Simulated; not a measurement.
Reactions of `[SiH3][CH2][GeH2][Cl]`.

Program: an electronic-structure code. Geometries: PBE0-D4/def2-TZVP. ΔE: electronic, gas phase. CCSD(T)/CBS adds triple-zeta CCSD(T) − MP2 to the extrapolated MP2 energy (def2 sets, frozen cores). This one scheme is used for every species. For Ge outer-core shells are correlated without core-valence functions, which leaves a few kJ/mol of doubt a bond. Scalar relativity is left out up to krypton. One conformer a species, not always the lowest.

```
                                                                       reaction  CCSD(T)/CBS(def2) (kJ/mol)
`[SiH3][CH2][GeH2][Cl]` + `CN[SiH2]Cl` → `C[N]([SiH2]Cl)[GeH2][Cl]` + `C[SiH3]`                           ?
                 `[SiH3][CH2][GeH2][Cl]` + BH₃ → `[BH2][GeH2][CH2][SiH3]` + HCl                           ?
                 `[SiH3][CH2][GeH2][Cl]` + NH₃ → `[NH2][GeH2][CH2][SiH3]` + HCl                          76
                                `[SiH3][CH2][GeH2][Cl]` → `[CH3][GeH2][SiH2]Cl`                         -27
                         `[SiH3][CH2][GeH2][Cl]` → `[CH3][GeH2][Cl]` + `[SiH2]`                         238
                  `[SiH3][CH2][GeH2][Cl]` + BH₃ → `[BH2][GeH2][Cl]` + `C[SiH3]`                           4
```

Q: Fill in the missing values. (Estimate.)

A: the program gave: `[SiH3][CH2][GeH2][Cl]` + `CN[SiH2]Cl` → `C[N]([SiH2]Cl)[GeH2][Cl]` + `C[SiH3]`: -23.5 kJ/mol; `[SiH3][CH2][GeH2][Cl]` + BH₃ → `[BH2][GeH2][CH2][SiH3]` + HCl: +84.3 kJ/mol.

Largest T1 diagnostic: 0.014, for `[SiH2]`.

Wall-clock times of runs on species here (2 to 13 atoms): PBE0-D4/def2-TZVP vibrational analysis (8 runs), 0.9 s to 2.5 min each on 2 to 4 threads; PBE0-D4/def2-TZVP relaxation (13 runs), 0.65 to 80 s each on 2 to 4 threads, plus one NVIDIA H100 GPU for one of the runs. They ran on various AMD EPYC and Arm Neoverse processors (where recorded). Some hosts and some GPUs were shared, so the times are rough. The program was a development build.
